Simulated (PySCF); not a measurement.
C2H6Si, SMILES `[SiH2]([CH2])[CH2]` (charge 0, multiplicity 3)

All values below come from B3LYP-D3(BJ)/def2-TZVP (PySCF).

```json
{
 "highest_occupied_spin_orbital": "-6.52 eV",
 "dipole_moment": "0.66 D",
 "total_energy": "-369.2726 Ha",
 "cost": "around 80 core-seconds (rough)"
}
```

Bond lengths (Å): C1–Si2 1.841, C1–H4 1.084, C1–H5 1.085, Si2–C3 1.841, Si2–H6 1.492, Si2–H7 1.492, C3–H8 1.084, C3–H9 1.084. Bond angles (°): Si2–C1–H4 122.9, Si2–C1–H5 122.5, H4–C1–H5 114.6, C1–Si2–C3 111.3, C1–Si2–H6 109.9, C1–Si2–H7 110.2, C3–Si2–H6 110.2, C3–Si2–H7 110.0, H6–Si2–H7 105.1, Si2–C3–H8 122.5, Si2–C3–H9 122.9, H8–C3–H9 114.6.
Charge 0, spin multiplicity 3.
